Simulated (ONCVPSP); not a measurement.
## Building the ONCV potential for europium (PBE, scalar-relativistic).

europium (Eu), optimised norm-conserving Vanderbilt (ONCV), made with ONCVPSP 4.0.1 (PBE, scalar-relativistic). Core [Kr] 4d10, reference 4f7 5s2 5p6 6s2. Waves: 5s+6s: rc 2.45 bohr, ncon 3, nbas 7, qcut 4.5 1/bohr, 2 projectors; 5p: rc 1.70 bohr, ncon 3, nbas 7, qcut 4.9 1/bohr, 2 projectors, debl 2.7 Ha; d scattering state at 0.1 Ha: rc 1.85 bohr, ncon 4, nbas 7, qcut 4.3 1/bohr, 2 projectors, debl 2.5 Ha; 4f: rc 1.00 bohr, ncon 3, nbas 8, qcut 15 1/bohr, local. Local part: the f channel. Core correction: none.

(1) Is a potential produced?

Answers

(1) No. ONCVPSP 4.0.1 stopped with "sratom123: lschfb convergence ERROR n,l,iter= 4 3 4": the all-electron bound-state solver failed for one shell.

Time and hardware: the ONCVPSP run behind this lasted 0.07 s of wall time on one thread (processor not recorded).
